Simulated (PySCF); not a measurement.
Several orderings of computed values.

All species are isolated and taken at one optimised geometry (atoms past krypton carry core potentials, spin–orbit coupling is left out); the electronic structure was computed with PySCF and density fitting.

The conformers computed, where there is a choice (atom-mapped SMILES and torsion angles):
- `[CH3:1][C:2]#[C:3][B:4]([NH2:5])[O:6][CH2:7][CH3:8]`: C3–B4–O6–C7 -3°, B4–O6–C7–C8 -88°, H–N5–B4–C3 180°, H–N5–B4–C3 -1°
- `[N:1]#[C:2][SiH2:3][CH:4]1[CH2:5][CH2:6]1`: C2–Si3–C4–C5 38°
- `[CH:1]#[C:2][Si@@H:3]([CH3:4])[N:5]=[CH2:6]`: C2–Si3–N5–C6 118°
- `[CH3:1][NH:2][N:3]([CH:4]1[CH2:5][CH2:6]1)[C:7]([CH3:8])([CH3:9])[CH3:10]`: C1–N2–N3–C4 -97°, N2–N3–C4–C5 75°, N2–N3–C7–C8 -178°
- `[CH3:1][CH2:2][NH:3][Si@H:4]([NH2:5])[F:6]`: C1–C2–N3–Si4 -127°, C2–N3–Si4–N5 153°, H–N5–Si4–N3 156°, H–N5–Si4–N3 -49°
- `[NH2:1][CH2:2][c:3]1[cH:4][n:5][s:6][cH:7]1`: N1–C2–C3–C4 -41°, H–N1–C2–C3 175°, H–N1–C2–C3 -67°

Question: Rank by HOMO energy, highest first (PBE0/def2-SVPD at PBE0-D3(BJ)/def2-SVP geometries).
A. `CC[N]=[Ta]([OH])([OH])[OH]`
B. `CC#CB(N)OCC`
C. `CCB(CC)N=C=O`
D. `N#C[SiH2]C1CC1`

Answer: A (-6.89 eV), B (-7.27 eV), C (-7.78 eV), D (-8.84 eV).

Question: Rank by smallest rotational constant, lowest first (PBE0-D3(BJ)/def2-SVP).
A. `CNN(C1CC1)C(C)(C)C`
B. `n1cc(CN)cs1`
C. `[F][Sn]([F])([F])([F])(<-[PH3])<-[PH3]`
D. `N#C[SiH2]C1CC1`
E. `C[Si@@H](N=C)C#C`
F. `CCN[Si@H](N)F`

Answer: C (0.762 GHz), A (0.856 GHz), B (1.215 GHz), F (1.397 GHz), E (1.478 GHz), D (1.655 GHz).

Question: Rank by lowest singlet excitation, highest first (TDDFT PBE0/def2-SVPD at PBE0-D3(BJ)/def2-SVP geometries).
A. `CC[N]=[Ta]([OH])([OH])[OH]`
B. `N#C[SiH2]C1CC1`
C. `CCB(CC)N=C=O`
D. `CC#CB(N)OCC`

Answer: B (6.95 eV), D (5.65 eV), A (5.31 eV), C (4.87 eV).

Question: Give the two extremes of that set as wavelengths.

Answer: `CCB(CC)N=C=O`: 254 nm; `N#C[SiH2]C1CC1`: 178 nm.

Wall times: TDDFT PBE0/def2-SVPD (4 runs, 13 to 18 atoms), 57 s to 6.1 min each; PBE0-D3(BJ)/def2-SVP geometry optimisation (6 runs, 13 to 28 atoms), 27 s to 6 min each. They ran on one thread of various AMD EPYC, Arm Neoverse and Intel Xeon processors (where recorded). Each time covers all that its run computed. Some hosts were shared with other jobs.
